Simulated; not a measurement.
A nudged elastic band was laid between two geometries of CH5B2Cl (9 atoms, charge 0, multiplicity 1).

The calculation used RKS B3LYP-D4/def2-SVP.

```yaml
movable_images: 9
climbing_image: yes
spring: 5.0 eV/Å²
optimiser: quadratic models (default)
start_path: IDPP
force_threshold: 0.05 eV/Å
iteration_limit: 44
end_points: relaxed
```

First end point:

```xyz
9
Properties=species:S:1:pos:R:3
B -0.416 1.439 -0.653
B -0.083 -0.177 -0.395
C 0.360 -0.939 0.896
Cl -0.231 -1.088 -1.932
H -1.544 1.871 -0.589
H 0.444 2.225 -0.979
H 0.041 -1.993 0.910
H 1.469 -0.942 0.896
H 0.048 -0.443 1.829
```

Last end point:

```xyz
9
Properties=species:S:1:pos:R:3
B -0.399 1.442 -0.659
B -0.090 -0.177 -0.390
C 0.353 -0.940 0.899
Cl -0.266 -1.092 -1.922
H 0.473 2.210 -0.997
H -1.520 1.892 -0.594
H 0.040 -1.997 0.910
H 1.461 -0.937 0.902
H 0.037 -0.449 1.833
```

(1) What changes between the two ends?

(2) Give the energies along the band, and the barrier.

(3) What is the geometry of the highest image?

(4) What are the harmonic wavenumbers there?

The band took 17 iterations and roughly 6 core-minutes.

## Answers

(1) No bond is made or broken. The dihedral H5–B1–B2–Cl4 goes from 88 to -88°. The two ends are copies of one structure, up to a mirror image or an exchange of like atoms.

(2) The forces met the threshold. The highest image is number 5 of 0 to 10, 33.2 kJ/mol above the ends, which have the same energy within 2 meV. A vibrational analysis at the climbing image gives one clearly imaginary mode, 287i cm⁻¹: a first-order saddle point.

```json
{"image": "0", "path coordinate (Å)": "0.00", "energy (kJ/mol)": "0.0", "dihedral H5–B1–B2–Cl4 (°)": "88"}
{"image": "1", "path coordinate (Å)": "0.42", "energy (kJ/mol)": "2.7", "dihedral H5–B1–B2–Cl4 (°)": "75"}
{"image": "2", "path coordinate (Å)": "0.84", "energy (kJ/mol)": "10.7", "dihedral H5–B1–B2–Cl4 (°)": "58"}
{"image": "3", "path coordinate (Å)": "1.26", "energy (kJ/mol)": "21.1", "dihedral H5–B1–B2–Cl4 (°)": "39"}
{"image": "4", "path coordinate (Å)": "1.68", "energy (kJ/mol)": "29.9", "dihedral H5–B1–B2–Cl4 (°)": "19"}
{"image": "5", "path coordinate (Å)": "2.10", "energy (kJ/mol)": "33.2", "dihedral H5–B1–B2–Cl4 (°)": "0"}
{"image": "6", "path coordinate (Å)": "2.67", "energy (kJ/mol)": "27.3", "dihedral H5–B1–B2–Cl4 (°)": "-27"}
{"image": "7", "path coordinate (Å)": "3.23", "energy (kJ/mol)": "13.7", "dihedral H5–B1–B2–Cl4 (°)": "-53"}
{"image": "8", "path coordinate (Å)": "3.79", "energy (kJ/mol)": "2.6", "dihedral H5–B1–B2–Cl4 (°)": "-75"}
{"image": "9", "path coordinate (Å)": "4.35", "energy (kJ/mol)": "0.3", "dihedral H5–B1–B2–Cl4 (°)": "-87"}
{"image": "10", "path coordinate (Å)": "4.92", "energy (kJ/mol)": "0.0", "dihedral H5–B1–B2–Cl4 (°)": "-88"}
```

(3) 
```xyz
9
Properties=species:S:1:pos:R:3:forces:R:3
B -0.463 1.435 -0.622 -0.01 0.00 0.00
B -0.329 -0.275 -0.353 0.00 0.00 0.00
C 0.593 -0.908 0.737 0.01 0.00 -0.01
Cl -1.278 -1.350 -1.401 0.00 0.00 0.00
H -1.168 1.896 -1.487 0.00 0.00 0.00
H 0.151 2.224 0.060 0.00 0.00 0.00
H 0.519 -1.999 0.853 0.00 0.00 0.00
H 1.641 -0.651 0.482 0.00 0.00 0.00
H 0.423 -0.417 1.713 0.00 0.00 0.00
```

(4) 287i, 78, 233, 305, 336, 565, 715, 742, 809, 965, 1037, 1110, 1217, 1315, 1414, 1426, 2559, 2644, 2997, 3057, 3131 cm⁻¹.

Time of the run: 5.9 min on 1 thread of Arm Neoverse V2, on a shared host, peak memory 0.16 GiB.
